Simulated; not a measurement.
Values are calculated unless marked as measured or tabulated.
All-electron atom: the potassium ion K4+ in [He] 2s2 2p5 3s2 3p3 4f1 (not the ground configuration). Code: a radial shooting solver on a logarithmic mesh with Libxc functionals. Model: non-relativistic Kohn-Sham, PBE, spin-polarised, spherical densities, point nucleus; open shells are filled with parallel spins first.

Normalised radial functions P(r) = r R(r), r in bohr:

```
   r/bohr * 3s up, o 3s down (the largest magnitude, 1.04, reaches the edge; | marks zero, & curves that meet)
 0.009901                             |   &
  0.01289                             |    &
  0.01665                             |     &
  0.02169                             |      &
  0.02824                             |       &
  0.03677                             |       &
  0.04788                             |       &
  0.06234                             |      &
  0.08118                             |   o*
   0.1057                             &
   0.1376                        &    |
   0.1792                  &          |
   0.2334              &              |
   0.3039               &             |
   0.3925                     &       |
   0.5111                             |   &
   0.6656                             |                 &
   0.8667                             |                          &
    1.128                             |                          &
    1.469                             |                  &
    1.913                             |        *o
    2.491                             |  &
    3.244                             |&
    4.224                             &
    5.501                             &
    7.163                             &
    9.327                             &
```

3s up: eigenvalue -105.92 eV, 2 radial nodes at r = 0.107, 0.468 bohr, <r> = 1.10 bohr, 90 % of the charge inside 1.62 bohr. 3s down: eigenvalue -99.515 eV, 2 radial nodes at r = 0.107, 0.469 bohr, <r> = 1.11 bohr, 90 % of the charge inside 1.64 bohr.

Timing: the run behind this took 0.09 s of wall time on one thread (processor not recorded).
